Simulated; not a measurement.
Problem. Species: Lr. Configuration: [Rn] 5f14 7s2 7p0.5 6d0.5 (fractional occupations, a model configuration). Method: Dirac Kohn-Sham, PBE, spin-unpolarised, spherical densities, finite nucleus; open shells fill j = l - 1/2 first; Fermi nuclear charge, rms radius 5.95 fm (estimated from 0.836 A^(1/3) + 0.57 fm); computed with a radial shooting solver on a logarithmic mesh with Libxc functionals. Some entries of the table are withheld. Estimate them.

| orbital | occ. | eigenvalue (eV) | r(max) (bohr) |
|---|---|---|---|
| 1s1/2 | 2 | -153251.7 | 0.006496 |
| 2s1/2 | 2 | -29938.75 | 0.04045 |
| 2p1/2 | 2 | (1) | 0.02771 |
| 2p3/2 | 4 | (2) | 0.03820 |
| 3s1/2 | 2 | -7818.285 | 0.1151 |
| 3p1/2 | 2 | -7393.835 | (3) |
| 3p3/2 | 4 | -5774.440 | (4) |
| 3d3/2 | 4 | -5107.957 | 0.09607 |
| 3d5/2 | 6 | -4804.437 | 0.1013 |
| 4s1/2 | 2 | -2116.797 | 0.2550 |
| 4p1/2 | 2 | -1916.117 | 0.2498 |
| 4p3/2 | 4 | -1470.727 | 0.2882 |
| 4d3/2 | 4 | -1155.182 | 0.2746 |
| 4d5/2 | 6 | -1077.573 | 0.2850 |
| 4f5/2 | 6 | -661.8163 | 0.2364 |
| 4f7/2 | 8 | -639.8815 | 0.2409 |
| 5s1/2 | 2 | -495.0814 | 0.5157 |
| 5p1/2 | 2 | -410.3225 | 0.5244 |
| 5p3/2 | 4 | -292.0627 | 0.5998 |
| 5d3/2 | 4 | -168.2437 | 0.6308 |
| 5d5/2 | 6 | -150.9346 | 0.6540 |
| 6s1/2 | 2 | -70.7853 | 1.074 |
| 6p1/2 | 2 | -44.9296 | 1.157 |
| 6p3/2 | 4 | -26.5589 | 1.380 |
| 5f5/2 | 6 | -13.6580 | 0.7559 |
| 5f7/2 | 8 | -11.0078 | 0.7723 |
| 7s1/2 | 2 | -5.5378 | 2.896 |
| 6d3/2 | 0.5 | -2.1945 | (5) |
| 7p1/2 | 0.5 | -2.0286 | 3.751 |
| 6d5/2 | 0 | -1.5185 | (6) |
| 7p3/2 | 0 | -1.1286 | 4.717 |

Solution. 
(1) 2p1/2 eigenvalue (eV): -29041.24
(2) 2p3/2 eigenvalue (eV): -22211.17
(3) 3p1/2 r(max) (bohr): 0.1056
(4) 3p3/2 r(max) (bohr): 0.1261
(5) 6d3/2 r(max) (bohr): 1.988
(6) 6d5/2 r(max) (bohr): 2.180

Run time: the run behind this took 0.26 s of wall time on one thread (processor not recorded).
